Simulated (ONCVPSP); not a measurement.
Plane-wave convergence, ONCV potential for Ba (Z = 56)

ONCVPSP 4.0.1 input, shortened (lines: element, Z, core and valence counts, functional; n l f; lmax; l rc ep ncon nbas qcut; lloc lpopt rc5 dvloc0; l nproj debl; icmod fcfact rcfact), PW91, fully relativistic:

```
  Ba 56.00    9    2  -109134      upf
    1    0    2.00
    2    0    2.00
    2    1    6.00
    3    0    2.00
    3    1    6.00
    3    2   10.00
    4    0    2.00
    4    1    6.00
    4    2   10.00
    5    0    2.00
    5    1    6.00
    2
    0    1.70    0.00    4    8    4.00
    1    3.15    0.00    5    9    5.10
    2    2.80    0.06    5    8    4.00
    4    5    1.20    0.00
    0    2    2.90
    1    1    1.40
    2    2    1.90
    3    1.75    1.15
```

Open shells are filled in proportion to 2j + 1.

In the d channel the program set the typed energies aside and used 0.050, 1.950 Ha (j = l + 1/2; the other j can differ).

For each optimised wave give the share of its norm inside rc, the residual kinetic energy above qcut (Ha) and the cutoffs (Ha) for errors of 10, 1, 0.1 and 0.01 mHa per electron.

```tsv
wave	norm inside rc	residual KE	10 mHa	1 mHa	0.1 mHa	0.01 mHa
5s	0.590	9.2e-03	7.9	42.2	59.1	73.2
s projector 2	0.060	1.3e-02	8.3	18.6	42.2	62.3
5p j=3/2	0.953	1.3e-07	3.1	4.4	8.7	10.6
5p j=1/2	0.965	9.9e-08	3.5	4.6	8.0	10.3
d projector 1 j=5/2	0.220	3.4e-06	4.0	5.4	6.6	7.5
d projector 2 j=5/2	0.143	2.8e-04	5.4	6.9	9.4	36.2
d projector 1 j=3/2	0.615	1.0e-05	3.8	5.2	6.5	8.2
d projector 2 j=3/2	0.145	2.7e-04	5.4	6.9	10.1	17.2
```

The occupied waves need 42 Ha and 59 Ha for 1 and 0.1 mHa. Note: ghosts flagged at negative energy: s at -89.3 eV, p3/2 at -37.7 eV, p1/2 at -29.6 eV; GHOST(+) flagged for d5/2 at 122.2 eV. A true bound ghost makes a file unfit for plane-wave use. 1 of 4 tests not solved or not reliable.

Run time: the ONCVPSP run behind this took 5.4 s (wall time) on one thread (processor not recorded).
